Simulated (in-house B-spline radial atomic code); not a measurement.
**RPA and G0W0 on Hartree-Fock: the flerovium ion Fl⁷⁺**

Configuration [Rn] 5f14 6d5 7s2, highest spin, mean-field start Hartree-Fock. Computed with a B-spline radial code for spherical atoms: all electrons, scalar-relativistic (spin-free one-electron X2C), finite nucleus, each spin shell either full or empty, empty states to l = 9 with an (l + 1/2)⁻⁴ tail; G0W0 by contour deformation at full frequency.

The configuration is carried over from the isoelectronic series.

Without the two-electron picture change, the correlation of inner shells comes somewhat too large for so heavy an element.

Command:
```bash
python run_gw.py task.json out
```
Settings (radii: box in bohr, nucleus in fm):
```
Z                        114
electrons                107
configuration            [Rn] 5f14 6d5 7s2
hamiltonian              x2c
method                   hf
lmax                     9
rms_radius               6.10357
spin_polarised           True
box_radius               8.41
intervals                65
ion_configuration        [Rn] 5f14 6d5 7s1
```

Time taken, with all properties: 46 s on 1 thread of Arm Neoverse N1, on a shared host.

Energies (hartree):

| term | value |
| --- | --- |
| mean-field total | -49333.94956 |
| Hartree-Fock functional on these orbitals | -49333.94956 |
| direct second order | -11.276 |
| second-order exchange | 2.7524 |
| SOSEX correction | 2.6353 |

(1) What is the RPA correlation energy, and what remains with SOSEX?

Quasi-particle levels (eV):

| level | occupied | mean field | Σx - vxc | Σc | QP weight | G0W0 |
| --- | --- | --- | --- | --- | --- | --- |
| 7s down | yes | -93.68 | 0.00 | ? | ? | ? |
| 7s up | yes | -98.61 | 0.00 | -1.77 | 0.973 | -100.38 |
| 6d down | no | -91.71 | 0.00 | -2.94 | 0.823 | -94.65 |

G0W0 = mean field + (Σx - vxc) + Σc, with Σc (partial-wave tail included) taken at the quasi-particle energy. Only the outer levels were computed. Levels of low weight are left out.

(2) Where does G0W0 put 7s down?

(3) What does it cost to remove one electron (to [Rn] 5f14 6d5 7s1) by differences of total energies, each species on its own start (correlation terms add to the Hartree-Fock functional)?

Answers

(1) RPA gives -10.183 hartree (-2.59 eV per electron); RPA + SOSEX gives -7.5476, and the second-order doubles (MP2) -8.5238 hartree. RPA lacks exchange-type terms and so overcorrelates at short range.

(2) At -96.52 eV, with Σc = -2.83 eV and a quasi-particle weight of 0.937.

(3) Hartree-Fock functional 93.43 eV, + RPA 96.29 eV, + RPA + SOSEX 95.56 eV, + second order 96.65 eV.
